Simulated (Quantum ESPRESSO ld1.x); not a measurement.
All-electron atom: the fermium ion Fm30+ in [Xe] 4f14 5d2 (the NIST ground configuration). Method: Dirac Kohn-Sham, PBEsol, spin-unpolarised, spherical densities, point nucleus; open shells are shared between the two j in proportion to 2j + 1; computed with ld1.x of Quantum ESPRESSO 7.5.

Normalised radial functions P(r) = r R(r) (large component), r in bohr:

```
   r/bohr * 6p3/2 (the largest magnitude, 1.18, reaches the edge; | marks zero)
 0.002003                             *
  0.00265                             *
 0.003478                             |*
 0.004602                             |*
  0.00609                             | *
 0.007993                             | *
  0.01058                             |   *
  0.01399                             |    *
  0.01837                             |     *
   0.0243                             |       *
  0.03216                             |      *
  0.04221                             |    *
  0.05585                             *
   0.0733                       *     |
  0.09699                   *         |
   0.1283                      *      |
   0.1684                             |   *
   0.2229                             |             *
   0.2949                             |        *
   0.3871                    *        |
   0.5121          *                  |
   0.6776                           * |
   0.8894                             |                       *
    1.177                             |                          *
    1.545                             |           *
    2.044                             | *
    2.704                             *
```

6p3/2 (empty): eigenvalue -600.69 eV, 4 radial nodes at r = 0.0559, 0.155, 0.341, 0.692 bohr, <r> = 1.02 bohr, 90 % of the charge inside 1.40 bohr.

The run behind this took 0.75 s on one thread (processor not recorded).
